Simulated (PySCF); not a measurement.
Species: (H2Ga-mu-TeMe)2, C2H10Ga2Te2.
Geometry (PBE0-D3(BJ)/def2-SVP, Å), atoms numbered from 1 in this order:
```
atom  x, y, z in Å
Ga1   -0.9033   -1.4062    1.4763
H2    -1.9382   -2.5665    1.6596
H3     0.0311   -0.7512    2.5579
Te4    0.7213   -2.1118   -0.5679
C5     2.1707   -0.5327   -0.2596
Ga6   -1.0792   -0.5601   -1.8578
H7    -0.2400    0.5498   -2.5894
H8    -2.1617   -1.5182   -2.4591
Te9   -2.1964    0.6472    0.2867
C10   -0.6057    2.0878    0.5771
H11    3.1707   -0.9712   -0.3622
H12    2.0421   -0.1195    0.7483
H13    2.0172    0.2433   -1.0195
H14   -1.0687    3.0574    0.7966
H15    0.0158    1.7648    1.4211
H16   -0.0100    2.1531   -0.3416
```

Method: PBE0-D3(BJ)/def2-SVP geometry optimisation, gas phase, def2 core potentials past Kr in PySCF 2.14.0.

Q: Which atoms are bound to Ga1, and at what distances?

A: 4 atoms: H2 1.566 Å, H3 1.572 Å, Te9 2.703 Å, Te4 2.705 Å. The nearest atom not counted as bound is H12, at 3.30 Å (others tie with it).

Q: List the angles at Ga1.

A: 
```json
{"angle": "H2–Ga1–H3", "degrees": "128.4", "distance of the outer atoms (Å)": "2.82"}
{"angle": "H2–Ga1–Te9", "degrees": "107.4", "distance of the outer atoms (Å)": "3.50"}
{"angle": "H2–Ga1–Te4", "degrees": "107.0", "distance of the outer atoms (Å)": "3.50"}
{"angle": "H3–Ga1–Te4", "degrees": "105.8", "distance of the outer atoms (Å)": "3.48"}
{"angle": "H3–Ga1–Te9", "degrees": "105.7", "distance of the outer atoms (Å)": "3.47"}
{"angle": "Te4–Ga1–Te9", "degrees": "98.8", "distance of the outer atoms (Å)": "4.11"}
```

Q: Describe the arrangement about Ga1 in numbers.

A: Angles from 98.8° to 128.4°; τ4 = (360° − α − β)/141° = 0.88 with α and β the two widest (0 for a square, 1 for a tetrahedron).

Q: Which atoms are bound to Te4, and at what distances?

A: 3 atoms: C5 2.166 Å, Ga6 2.704 Å, Ga1 2.705 Å. The nearest atom not counted as bound is H11, at 2.71 Å.

Q: List the angles at Te4.

A: 
```
      angle  degrees  distance of the outer atoms (Å)
 Ga1–Te4–C5     96.0                             3.64
 C5–Te4–Ga6     95.5                             3.62
Ga1–Te4–Ga6     79.1                             3.44
```

Q: What is the shape at Te4?

A: Pyramidal: angles 96.0°, 95.5° and 79.1°, sum 270.5°, 1.40 Å off the plane of its three neighbours.

Q: What are the other bond lengths?

A: C5–H11 and 5 like bonds 1.097 Å.

Q: What are the rotational constants (commonest isotopes, rigid rotor)?

A: A = 825.8, B = 363.8, C = 306.6 MHz: an asymmetric top.

Point group: near C2v, missed by 0.14 Å at most; the miss may be what the optimiser left on a soft mode (C2 holds within 0.08 Å). Charge 0, singlet. Whether it is a minimum is left open (no frequencies).

One conformer stands for the species.

The PBE0-D3(BJ)/def2-SVP geometry optimisation behind this (16 atoms in its input) took 26 min of wall time on one thread of Intel Xeon at 2.5 GHz, with a peak memory of 1.2 GiB. The host was shared with other jobs, which can slow a run.
